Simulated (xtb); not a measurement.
xtb input (GFN2-xTB):

```bash
xtb mol.xyz --gfn 2 --sp --chrg 1 --uhf 1
```
mol.xyz:
```
2

Cs    -0.00000000    -0.00000000    -1.53295589
Ag     0.00000000     0.00000000     1.79388456
```

Output:

```
           -------------------------------------------------
          |                Calculation Setup                |
           -------------------------------------------------

           -------------------------------------------------
          |                 G F N 2 - x T B                 |
           -------------------------------------------------

        Reference                      10.1021/acs.jctc.8b01176
      * Hamiltonian:
        H0-scaling (s, p, d)           1.850000    2.230000    2.230000
        zeta-weighting                 0.500000
      * Dispersion:
        s8                             2.700000
        a1                             0.520000
        a2                             5.000000
        s9                             5.000000
      * Repulsion:
        kExp                           1.500000    1.000000
        rExp                           1.000000
      * Coulomb:
        alpha                          2.000000
        third order                    shell-resolved
        anisotropic                    true
        a3                             3.000000
        a5                             4.000000
        cn-shift                       1.200000
        cn-exp                         4.000000
        max-rad                        5.000000

          ...................................................
          :                      SETUP                      :
          :.................................................:
          :  # basis functions                  14          :
          :  # atomic orbitals                  13          :
          :  # shells                            5          :
          :  # electrons                        11          :
          :  max. iterations                   250          :
          :  Hamiltonian                  GFN2-xTB          :
          :  restarted?                      false          :
          :  GBSA solvation                  false          :
          :  PC potential                    false          :
          :  electronic temp.          300.0000000     K    :
          :  accuracy                    1.0000000          :
          :  -> integral cutoff          0.2500000E+02      :
          :  -> integral neglect         0.1000000E-07      :
          :  -> SCF convergence          0.1000000E-05 Eh   :
          :  -> wf. convergence          0.1000000E-03 e    :
          :  Broyden damping             0.4000000          :
          :  net charge                          1          :
          :  unpaired electrons                  1          :
          ...................................................

 iter      E             dE          RMSdq      gap      omega  full diag
   1     -3.3521878 -0.335219E+01  0.563E+01    2.81       0.0  T
   2     -3.6697072 -0.317519E+00  0.116E+01    4.52       1.0  T
   3     -3.7013684 -0.316612E-01  0.144E+01    3.53       1.0  T
   4     -3.1149089  0.586459E+00  0.250E+01    2.25       1.0  T
   5     -3.6975920 -0.582683E+00  0.748E+00    3.69       1.0  T
   6     -3.7029988 -0.540679E-02  0.275E+00    3.51       1.0  T
   7     -3.7006741  0.232472E-02  0.369E+00    3.60       1.0  T
   8     -3.7033336 -0.265952E-02  0.238E+00    3.50       1.0  T
   9     -3.7047172 -0.138363E-02  0.151E+00    3.44       1.0  T
  10     -3.7060814 -0.136416E-02  0.776E-01    3.37       1.0  T
  11     -3.7061425 -0.611681E-04  0.722E-01    3.37       1.0  T
  12     -3.7057765  0.365998E-03  0.161E+00    3.40       1.0  T
  13     -3.7064562 -0.679715E-03  0.297E-01    3.35       1.0  T
  14     -3.7064880 -0.317105E-04  0.278E-01    3.34       1.0  T
  15     -3.7065006 -0.126674E-04  0.400E-01    3.34       1.0  T
  16     -3.7065718 -0.711967E-04  0.764E-02    3.33       1.0  T
  17     -3.7065805 -0.865546E-05  0.408E-02    3.32       1.7  T
  18     -3.7065831 -0.261974E-05  0.234E-02    3.32       3.0  T
  19     -3.7065831 -0.219202E-07  0.437E-03    3.32      16.2  T
  20     -3.7065831 -0.216850E-08  0.176E-03    3.32      40.3  T
  21     -3.7065831 -0.422773E-11  0.431E-04    3.32     163.9  T
  22     -3.7065831 -0.327312E-10  0.218E-04    3.32     324.9  T

   *** convergence criteria satisfied after 22 iterations ***

         #    Occupation            Energy/Eh            Energy/eV
      -------------------------------------------------------------
         1        2.0000           -0.5747541             -15.6399
         2        2.0000           -0.5743517             -15.6289
         3        2.0000           -0.5743517             -15.6289
         4        2.0000           -0.5732799             -15.5997
         5        2.0000           -0.5732799             -15.5997
         6        1.0000           -0.5206132             -14.1666 (HOMO)
         7                         -0.3987149             -10.8496 (LUMO)
         8                         -0.3217702              -8.7558
         9                         -0.3217702              -8.7558
        10                         -0.2212050              -6.0193
        11                         -0.1732446              -4.7142
       ...                                ...                  ...
        13                          0.1101756               2.9980
      -------------------------------------------------------------
                  HL-Gap            0.1218983 Eh            3.3170 eV
             Fermi-level           -0.5030764 Eh          -13.6894 eV

 SCC (total)                   0 d,  0 h,  0 min,  0.005 sec
 SCC setup                      ...        0 min,  0.000 sec (  2.900%)
 Dispersion                     ...        0 min,  0.000 sec (  0.907%)
 classical contributions        ...        0 min,  0.000 sec (  0.539%)
 integral evaluation            ...        0 min,  0.001 sec ( 13.122%)
 iterations                     ...        0 min,  0.003 sec ( 67.137%)
 molecular gradient             ...        0 min,  0.001 sec ( 11.296%)
 printout                       ...        0 min,  0.000 sec (  3.682%)

         :::::::::::::::::::::::::::::::::::::::::::::::::::::
         ::                     SUMMARY                     ::
         :::::::::::::::::::::::::::::::::::::::::::::::::::::
         :: total energy              -3.703208469009 Eh    ::
         :: gradient norm              0.008666683452 Eh/a0 ::
         :: HOMO-LUMO gap              3.317022669132 eV    ::
         ::.................................................::
         :: SCC energy                -3.706583121000 Eh    ::
         :: -> isotropic ES            0.119118102025 Eh    ::
         :: -> anisotropic ES         -0.005635949140 Eh    ::
         :: -> anisotropic XC         -0.000337877187 Eh    ::
         :: -> dispersion             -0.000462006367 Eh    ::
         :: repulsion energy           0.003374651991 Eh    ::
         :: add. restraining           0.000000000000 Eh    ::
         :: total charge               1.000000000002 e     ::
         :::::::::::::::::::::::::::::::::::::::::::::::::::::

           -------------------------------------------------
          |                Property Printout                |
           -------------------------------------------------

    * Orbital Energies and Occupations

         #    Occupation            Energy/Eh            Energy/eV
      -------------------------------------------------------------
         1        2.0000           -0.5747541             -15.6399
         2        2.0000           -0.5743517             -15.6289
         3        2.0000           -0.5743517             -15.6289
         4        2.0000           -0.5732799             -15.5997
         5        2.0000           -0.5732799             -15.5997
         6        1.0000           -0.5206132             -14.1666 (HOMO)
Note: The following floating-point exceptions are signalling: IEEE_UNDERFLOW_FLAG IEEE_DENORMAL
normal termination of xtb
         7                         -0.3987149             -10.8496 (LUMO)
         8                         -0.3217702              -8.7558
         9                         -0.3217702              -8.7558
        10                         -0.2212050              -6.0193
        11                         -0.1732446              -4.7142
        12                         -0.1732446              -4.7142
        13                          0.1101756               2.9980
      -------------------------------------------------------------
                  HL-Gap            0.1218983 Eh            3.3170 eV
             Fermi-level           -0.5030764 Eh          -13.6894 eV

     #   Z          covCN         q      C6AA      α(0)
     1  55 Cs       0.816     0.603   425.222    61.046
     2  47 Ag       0.816     0.397   247.590    32.758

 Mol. C6AA /au·bohr⁶  :       1299.758563
 Mol. C8AA /au·bohr⁸  :     289807.050451
 Mol. α(0) /au        :         93.803906

Wiberg/Mayer (AO) data.
largest (>0.10) Wiberg bond orders for each atom

 ---------------------------------------------------------------------------
     #   Z sym  total        # sym  WBO       # sym  WBO       # sym  WBO
 ---------------------------------------------------------------------------
     1  55 Cs   0.480 --     2 Ag   0.480
     2  47 Ag   0.480 --     1 Cs   0.480
 ---------------------------------------------------------------------------

Topologies differ in total number of bonds
Writing topology from bond orders to xtbtopo.mol

molecular dipole:
                 x           y           z       tot (Debye)
 q only:        0.000       0.000      -0.404
   full:        0.000      -0.000      -1.144       2.908
molecular quadrupole (traceless):
                xx          xy          yy          xz          yz          zz
 q only:       -4.811       0.000      -4.811       0.000       0.000       9.621
  q+dip:       -9.701       0.000      -9.701       0.000      -0.000      19.402
   full:       -7.369      -0.000      -7.369       0.000      -0.000      14.738

           -------------------------------------------------
          | TOTAL ENERGY               -3.703208469009 Eh   |
          | GRADIENT NORM               0.008666683452 Eh/α |
          | HOMO-LUMO GAP               3.317022669132 eV   |
           -------------------------------------------------

------------------------------------------------------------------------
------------------------------------------------------------------------
 total:
 SCF:
```
